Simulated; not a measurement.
Consider the ligand exchange at the Sn–O bond: `C[O][SnH2][F]` + NH₃ → `[NH2][SnH2][F]` + CH₃OH.

Isolated molecules relaxed with PBE0-D4/def2-TZVP; ΔE leaves out vibrations. CBS: MP2 limit from def2 TZ/QZ plus the TZ coupled-cluster correction, frozen cores. This one scheme is used for every species. Functionals use def2-TZVPP. B3LYP here is the variant with VWN-RPA as its local correlation; programs differ in this. Elements past krypton have def2 core potentials. For Sn outer-core shells are correlated without core-valence functions, which leaves a few kJ/mol of doubt a bond. One conformer a species, not always the lowest.

| level | ΔE (kJ/mol) | difference from CCSD(T)/CBS |
| --- | --- | --- |
| PBE-D4 | 18.9 | -1.8 |
| r2SCAN-D4 | 21.4 | 0.7 |
| PBE0-D4 | 16.0 | -4.7 |
| B3LYP | 18.2 | -2.5 |
| HF/def2-TZVPP | 16.3 | -4.4 |
| CCSD/def2-TZVPP | 16.7 | -4.0 |
| CCSD(T)/def2-TZVPP | 17.8 | -2.9 |
| HF/CBS(def2) | 17.9 | -2.8 |
| MP2/CBS(def2) | 20.7 | 0.0 |
| CCSD/CBS(def2) | 19.5 | -1.2 |
| CCSD(T)/CBS | 20.7 | 0 |

Largest T1 diagnostic among the species: 0.014.

CCSD(T)/CBS has its own doubt, a few kJ/mol and more with outer-core shells, so smaller differences from it don't rank the levels.

Wall times of runs on species here (4 to 9 atoms): PBE-D4/def2-TZVPP single point (4 runs), 1.1 to 1.5 s each; PBE0-D4/def2-TZVP vibrational analysis (3 runs), 7.5 to 75 s each. They ran on 2 to 4 threads of AMD EPYC 7R13 (where recorded). Some hosts were shared, so the times are rough. The program was a development build.
